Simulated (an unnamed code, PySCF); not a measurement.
This PySCF input computes a PBE/def2-TZVPD energy:

```python
from pyscf import gto, scf, dft

mol = gto.M(
    atom='''
    N    -0.99925183   -0.58404635    0.01476071
    N     0.98020722   -0.61545350    0.01558941
    O    -1.20182693    0.54398221   -0.01378481
    O     1.21849096    0.50558016   -0.01277155
    ''',
    basis='def2-tzvpd',
    charge=0,
    spin=0,
    verbose=4,
)

mf = dft.RKS(mol, xc='pbe').density_fit(auxbasis='def2-universal-jkfit')
mf.grids.level = 3
mf.conv_tol = 1e-9
mf.max_cycle = 100
mf.max_memory = 1500
mf.kernel()
if not mf.converged:
    mf = mf.newton()
    mf.kernel(mf.make_rdm1())
mf.analyze()
```

**Question.** Write an input for the same energy in the unnamed code and say what it gives.

**Answer.** 
Unnamed-code input:
```yaml
crystal:
  periodic: [false, false, false]
  atoms:
    - {symbol: N, position_ang: [-0.99925183, -0.58404635, 0.01476071]}
    - {symbol: N, position_ang: [0.98020722, -0.61545350, 0.01558941]}
    - {symbol: O, position_ang: [-1.20182693, 0.54398221, -0.01378481]}
    - {symbol: O, position_ang: [1.21849096, 0.50558016, -0.01277155]}
basis:
  gaussian:
    orbitals: def2-TZVPD
hamiltonian:
  xc: {name: PBE}
output: {forces: true}
```
It gives -259.65048 Eh, and PySCF -259.65055 Eh, a difference of 0.07 mEh, from the treatment of integrals and grids.
